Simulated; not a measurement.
Nudged elastic band run: CH₄ClFSi

Input file:

```yaml
crystal:
  periodic: [false, false, false]
  atoms:
    - { symbol: Si, position_ang: [0.179899, -0.046528, 0.396961] }
    - { symbol: H, position_ang: [-0.276651, -0.2624, 1.805572] }
    - { symbol: C, position_ang: [2.029549, 0.006333, 0.191122] }
    - { symbol: H, position_ang: [2.484103, -0.948341, 0.524939] }
    - { symbol: H, position_ang: [2.295466, 0.165803, -0.872902] }
    - { symbol: H, position_ang: [2.465844, 0.831246, 0.790467] }
    - { symbol: F, position_ang: [-0.462195, 1.369424, -0.113432] }
    - { symbol: Cl, position_ang: [-0.612315, -1.55624, -0.784329] }
basis:
  gaussian: { orbitals: def2-SVP }
hamiltonian:
  xc: pbe
  dispersion: d4
neb:
  order_check: false
  images: 9
  f_tol: 0.05
  max_iterations: 60
  final_atoms:
    - { symbol: Si, position_ang: [-1.16175116, -0.03777867, 0.12351736] }
    - { symbol: H, position_ang: [1.51824927, 0.06751894, 1.66012388] }
    - { symbol: C, position_ang: [2.14800282, 0.05973104, 0.74757005] }
    - { symbol: H, position_ang: [2.07310658, -0.92708081, 0.25284377] }
    - { symbol: H, position_ang: [1.80914694, 0.84931618, 0.05046191] }
    - { symbol: H, position_ang: [3.19828535, 0.25177397, 1.04015497] }
    - { symbol: F, position_ang: [-0.68588988, 1.10602353, -0.96601306] }
    - { symbol: Cl, position_ang: [-0.79544992, -1.81020717, -0.97026088] }
  initial_path:
    images:
      - { positions_ang: [[0.179899, -0.046528, 0.396961], [-0.276651, -0.2624, 1.805572], [2.029549, 0.006333, 0.191122], [2.484103, -0.948341, 0.524939], [2.295466, 0.165803, -0.872902], [2.465844, 0.831246, 0.790467], [-0.462195, 1.369424, -0.113432], [-0.612315, -1.55624, -0.784329]] }
      - { positions_ang: [[0.14334612, -0.04024786, 0.31940955], [-0.06023165, -0.21221074, 1.73627466], [2.02451838, 0.00796352, 0.25576209], [2.46089861, -0.96369132, 0.49518636], [2.24349753, 0.24246583, -0.78991154], [2.50352256, 0.772816, 0.88147989], [-0.52527673, 1.35017134, -0.19177621], [-0.68657482, -1.59796977, -0.76802679]] }
      - { positions_ang: [[0.10679323, -0.03396771, 0.2418581], [0.15618769, -0.16202149, 1.66697732], [2.01948776, 0.00959403, 0.32040217], [2.43769421, -0.97904165, 0.46543372], [2.19152907, 0.31912867, -0.70692107], [2.54120113, 0.71438599, 0.97249278], [-0.58835846, 1.33091869, -0.27012043], [-0.76083463, -1.63969953, -0.75172459]] }
      - { positions_ang: [[0.07024035, -0.02768757, 0.16430664], [0.37260704, -0.11183223, 1.59767999], [2.01445714, 0.01122455, 0.38504226], [2.41448982, -0.99439197, 0.43568107], [2.1395606, 0.3957915, -0.62393061], [2.57887969, 0.65595599, 1.06350568], [-0.65144018, 1.31166603, -0.34846464], [-0.83509445, -1.6814293, -0.73542238]] }
      - { positions_ang: [[0.03368747, -0.02140743, 0.08675519], [0.58902638, -0.06164298, 1.52838265], [2.00942651, 0.01285507, 0.44968234], [2.39128543, -1.0097423, 0.40592843], [2.08759213, 0.47245434, -0.54094015], [2.61655825, 0.59752598, 1.15451857], [-0.71452191, 1.29241338, -0.42680885], [-0.90935427, -1.72315906, -0.71912018]] }
      - { positions_ang: [[-0.00286541, -0.01512728, 0.00920374], [0.80544573, -0.01145372, 1.45908531], [2.00439589, 0.01448558, 0.51432243], [2.36808104, -1.02509262, 0.37617579], [2.03562367, 0.54911717, -0.45794969], [2.65423681, 0.53909598, 1.24553146], [-0.77760364, 1.27316072, -0.50515307], [-0.98361408, -1.76488883, -0.70281797]] }
      - { positions_ang: [[-0.23464256, -0.01965756, 0.03206646], [0.94800644, 0.00434081, 1.49929302], [2.03311728, 0.02353467, 0.56097195], [2.30908614, -1.00549026, 0.35150939], [1.99032832, 0.60915697, -0.35626737], [2.76304652, 0.48163157, 1.20445616], [-0.75926089, 1.23973328, -0.59732507], [-0.94598125, -1.7739525, -0.75630655]] }
      - { positions_ang: [[-0.46641971, -0.02418784, 0.05492919], [1.09056715, 0.02013534, 1.53950074], [2.06183866, 0.03258377, 0.60762147], [2.25009125, -0.9858879, 0.32684298], [1.94503298, 0.66919677, -0.25458505], [2.87185623, 0.42416717, 1.16338087], [-0.74091813, 1.20630584, -0.68949707], [-0.90834842, -1.78301617, -0.80979513]] }
      - { positions_ang: [[-0.69819686, -0.02871811, 0.07779191], [1.23312786, 0.03592988, 1.57970845], [2.09056005, 0.04163286, 0.654271], [2.19109636, -0.96628553, 0.30217658], [1.89973763, 0.72923657, -0.15290273], [2.98066594, 0.36670277, 1.12230557], [-0.72257538, 1.17287841, -0.78166907], [-0.87071559, -1.79207984, -0.86328371]] }
      - { positions_ang: [[-0.92997401, -0.03324839, 0.10065464], [1.37568857, 0.05172441, 1.61991617], [2.11928144, 0.05068195, 0.70092052], [2.13210147, -0.94668317, 0.27751017], [1.85444228, 0.78927638, -0.05122041], [3.08947565, 0.30923837, 1.08123027], [-0.70423263, 1.13945097, -0.87384106], [-0.83308276, -1.8011435, -0.91677229]] }
      - { positions_ang: [[-1.16175116, -0.03777867, 0.12351736], [1.51824927, 0.06751894, 1.66012388], [2.14800282, 0.05973104, 0.74757005], [2.07310658, -0.92708081, 0.25284377], [1.80914694, 0.84931618, 0.05046191], [3.19828535, 0.25177397, 1.04015497], [-0.68588988, 1.10602353, -0.96601306], [-0.79544992, -1.81020717, -0.97026088]] }
```

Run as:

```bash
$ dft run input.yaml --threads 2 --pin off --max-ram 3072MiB --backend cpu --events-out ev --progress --plain --runs-dir out
```

Output, in part (warnings, iteration lines, the closing report on the highest movable image, with atoms numbered from 0):

```
NEB end point (image 0): max|allowed force component| = 5.810e-3 eV/Å (the criterion of neb.relax_end_points is 1.000e-2)
NEB end point (image 10): max|allowed force component| = 2.484e-2 eV/Å (the criterion of neb.relax_end_points is 1.000e-2)
NEB iter   1: max|band force component| = 7.610e0 eV/Å  barrier→ = 5.3454 eV  barrier← = 4.0119 eV  Δτ_max = 0.1927 Å  (312 SCF iters)
NEB iter   2: max|band force component| = 4.378e0 eV/Å  barrier→ = 3.9408 eV  barrier← = 2.6074 eV  Δτ_max = 0.1942 Å  (291 SCF iters)
NEB iter   3: max|band force component| = 1.749e0 eV/Å  barrier→ = 3.3096 eV  barrier← = 1.9761 eV  Δτ_max = 0.1995 Å  (281 SCF iters)
NEB iter   4: max|band force component| = 1.607e0 eV/Å  barrier→ = 3.4187 eV  barrier← = 2.0852 eV  Δτ_max = 0.2000 Å  (274 SCF iters)
NEB iter   5: max|band force component| = 1.173e0 eV/Å  barrier→ = 3.3285 eV  barrier← = 1.9950 eV  Δτ_max = 0.1594 Å  (252 SCF iters)
NEB iter   6: max|band force component| = 5.057e-1 eV/Å  barrier→ = 3.2343 eV  barrier← = 1.9008 eV  Δτ_max = 0.1121 Å  (263 SCF iters)
NEB iter   7: max|band force component| = 1.433e0 eV/Å  barrier→ = 3.1307 eV  barrier← = 1.7973 eV  CI = image 5  Δτ_max = 0.1086 Å  (251 SCF iters)
NEB iter   8: max|band force component| = 2.658e-1 eV/Å  barrier→ = 3.2841 eV  barrier← = 1.9506 eV  CI = image 5  Δτ_max = 0.0446 Å  (264 SCF iters)
NEB iter   9: max|band force component| = 1.097e-1 eV/Å  barrier→ = 3.2800 eV  barrier← = 1.9466 eV  CI = image 5  Δτ_max = 0.0275 Å  (254 SCF iters)
NEB iter  10: max|band force component| = 5.677e-2 eV/Å  barrier→ = 3.2786 eV  barrier← = 1.9452 eV  CI = image 5  Δτ_max = 0.0743 Å  (254 SCF iters)
NEB iter  11: max|band force component| = 1.306e-1 eV/Å  barrier→ = 3.2772 eV  barrier← = 1.9438 eV  CI = image 5  Δτ_max = 0.0372 Å  (256 SCF iters)
NEB iter  12: max|band force component| = 9.360e-2 eV/Å  barrier→ = 3.2765 eV  barrier← = 1.9430 eV  CI = image 5  Δτ_max = 0.0258 Å  (262 SCF iters)
NEB iter  13: max|band force component| = 5.638e-2 eV/Å  barrier→ = 3.2761 eV  barrier← = 1.9426 eV  CI = image 5  Δτ_max = 0.0147 Å  (251 SCF iters)
NEB iter  14: max|band force component| = 3.967e-2 eV/Å  barrier→ = 3.2759 eV  barrier← = 1.9425 eV  CI = image 5  Δτ_max = 0.0000 Å  (496 SCF iters)
Total energy: -24196.75551073 eV, -889.2143638694 hartree
Atom 0 at    -0.291649    -0.009587     0.444989 Å, force    -0.001109     0.007384    -0.008068 eV/Å
Atom 1 at     0.724954     0.011128     1.552908 Å, force     0.012539    -0.002614     0.006891 eV/Å
Atom 2 at     1.906199    -0.045703     0.389561 Å, force    -0.014133    -0.001743     0.010345 eV/Å
Atom 3 at     2.273219    -1.087909     0.387050 Å, force     0.001728     0.000150    -0.000062 eV/Å
Atom 4 at     1.903640     0.405144    -0.625783 Å, force     0.003333     0.001747    -0.003282 eV/Å
Atom 5 at     2.498719     0.599322     1.068178 Å, force    -0.000114     0.000727    -0.003412 eV/Å
Atom 6 at    -0.418848     1.347853    -0.475441 Å, force    -0.001067    -0.002405     0.000550 eV/Å
Atom 7 at    -0.492533    -1.660951    -0.803063 Å, force    -0.001177    -0.003245    -0.002963 eV/Å
Dipole moment:     0.296261    -0.023746     0.226712 e Å
```

The run converged. Neighbouring images differ by up to 1.4 eV, so the band resolves the path poorly. A vibrational analysis at the climbing image gives one clearly imaginary mode, 1233i cm⁻¹: a first-order saddle point. The orbitals stay closed-shell, which can raise the energy where a bond breaks towards radicals; this wasn't checked here.

Final band (atoms are numbered from 1 in the order of the input):

| image | path coordinate (Å) | energy (kcal/mol) | Si1–H2 (Å) | Si1–C3 (Å) | H2–C3 (Å) |
| --- | --- | --- | --- | --- | --- |
| 0 | 0.00 | 0.0 | 1.50 | 1.86 | 2.83 |
| 1 | 0.37 | 0.2 | 1.50 | 1.86 | 2.81 |
| 2 | 0.73 | 4.2 | 1.49 | 1.84 | 2.58 |
| 3 | 1.10 | 20.4 | 1.47 | 1.84 | 2.27 |
| 4 | 1.47 | 53.5 | 1.46 | 1.96 | 1.94 |
| 5 | 1.84 | 75.5 | 1.50 | 2.20 | 1.66 |
| 6 | 2.33 | 47.0 | 1.76 | 2.48 | 1.23 |
| 7 | 2.82 | 32.8 | 2.17 | 2.92 | 1.12 |
| 8 | 3.31 | 31.1 | 2.58 | 3.24 | 1.11 |
| 9 | 3.81 | 30.8 | 2.85 | 3.35 | 1.11 |
| 10 | 4.30 | 30.8 | 3.09 | 3.37 | 1.11 |

The run took 2.2 min on 2 threads of Arm Neoverse V2, on a shared host, peak memory 0.12 GiB.
